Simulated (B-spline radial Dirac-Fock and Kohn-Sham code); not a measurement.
**X-ray scattering factor of Si⁺**

System: Si⁺ in the configuration [Ne] 3s2 3p1, inside a Watson sphere of charge -1 and radius 1.6 Å (a model of the Madelung potential; inside it an electron's potential energy is raised by 9.0 eV).

Model: configuration-average Dirac-Fock orbitals. Program: a radial B-spline solver. f₀ is the Fourier transform of the spherical electron density, S the Waller-Hartree incoherent function, and s = sin θ/λ.

```
s (Å⁻¹)      f₀       S
      0  13.000   0.000
   0.08  12.098   1.283
    0.1  11.689   1.783
   0.12  11.260   2.259
   0.14  10.833   2.690
   0.17  10.225   3.239
    0.2   9.677   3.687
   0.24   9.046   4.184
   0.29   8.388   4.734
   0.34   7.824   5.270
   0.41   7.109   6.017
   0.49   6.329   6.840
   0.59   5.395   7.778
    0.7   4.464   8.662
   0.84   3.496   9.553
      1   2.699  10.282
    1.2   2.074  10.877
   1.43   1.677  11.306
   1.71   1.423  11.657
   2.05   1.242  11.975
   2.45   1.076  12.266
   2.93   0.893  12.523
    3.5   0.699  12.723
```

f₀ starts at the number of electrons, 13, and has fallen to half at s ≈ 0.47 Å⁻¹. The sum of ⟨r²⟩ over the electrons is 22.06 bohr².

Values without a named source are computed, but for edge energies of neutral atoms, which are taken from tables.
